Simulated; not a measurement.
The numbers below are computed, except where a source is named.
Problem. Cn, configuration [Rn] 5f14 6d10 7s2 (a chosen configuration; the ground configuration is not known). Level of theory: Dirac Kohn-Sham, PBE, spin-unpolarised, spherical densities, finite nucleus; Fermi nuclear charge, rms radius 6.07 fm (estimated from 0.836 A^(1/3) + 0.57 fm) (a radial shooting solver on a logarithmic mesh with Libxc functionals). Some entries of the table are withheld. Estimate them.

orbital,occ.,eigenvalue (eV),r(max) (bohr)
1s1/2,2,-191334.8,0.005281
2s1/2,2,(1),0.03464
2p1/2,2,-37902.27,0.02255
2p3/2,4,-27061.68,0.03458
3s1/2,2,-10401.66,0.09979
3p1/2,2,(2),0.09065
3p3/2,4,(3),0.1139
3d3/2,4,-6537.998,0.08610
3d5/2,6,-6090.332,0.09178
4s1/2,2,-2962.770,0.2211
4p1/2,2,-2725.714,0.2152
4p3/2,4,-1980.188,0.2578
4d3/2,4,-1608.947,0.2438
4d5/2,6,-1488.501,0.2547
4f5/2,6,-1001.313,0.2082
4f7/2,8,-965.9063,0.2128
5s1/2,2,-762.5407,0.4407
5p1/2,2,-656.3185,(4)
5p3/2,4,-443.3722,(5)
5d3/2,4,-288.0240,0.5421
5d5/2,6,-257.8738,0.5647
6s1/2,2,-134.4054,(6)
6p1/2,2,-96.2685,0.9184
5f5/2,6,(7),0.6082
5f7/2,8,(8),0.6206
6p3/2,4,-52.4716,1.114
6d3/2,4,-10.1537,1.347
7s1/2,2,-9.3245,2.076
6d5/2,6,-6.9807,1.435

Solution. 
(1) 2s1/2 eigenvalue (eV): -38862.67
(2) 3p1/2 eigenvalue (eV): -9921.243
(3) 3p3/2 eigenvalue (eV): -7301.993
(4) 5p1/2 r(max) (bohr): 0.4444
(5) 5p3/2 r(max) (bohr): 0.5245
(6) 6s1/2 r(max) (bohr): 0.8750
(7) 5f5/2 eigenvalue (eV): -75.1005
(8) 5f7/2 eigenvalue (eV): -68.7861

The calculation behind this took 0.2 s of wall time on one thread (processor not recorded).
